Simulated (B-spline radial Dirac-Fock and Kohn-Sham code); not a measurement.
Cm⁴⁺: non-radiative channels of the N1 vacancy

System: the Cm⁴⁺ ion, [Rn] 5f6.

These are calculated numbers from a radial finite-basis atomic code; the model is independent-particle rates on relativistic LDA orbitals of the hole state (multipoles up to L = 3, Coulomb Auger matrix elements, transition energies from Dirac-Fock). Kinetic energies are configuration averages from the vacuum level; the two-hole energies are estimated from single-hole states.

```
transition  kinetic energy (eV)  width (meV)  share (%)
   N1-N3O1                 7.92          797        6.9
   N1-N3O2                83.48         1000        8.6
   N1-N2O6                110.7          403        3.5
   N1-N2O7                112.3          445        3.8
   N1-N3O3                158.8          820        7.0
   N1-N3O4                273.1          700        6.0
   N1-N3O5                284.7          871        7.5
   N1-N5O1                350.5          468        4.0
   N1-N6O1                732.8          403        3.5
   N1-N7O1                746.8          521        4.5
```

Coster-Kronig rates are the weakest part of this model and often come out 1.5 to 2.5 times too large. Channels within a few eV of threshold rest on estimated energies and may be closed in reality. The listed channels hold 55 % of the non-radiative rate. Summed by principal shells, of 11.6 eV in all: NNO 72.9 %, NNP 12.9 %, NNN 9.7 %, NOO 3.7 %, NOP 0.7 %.
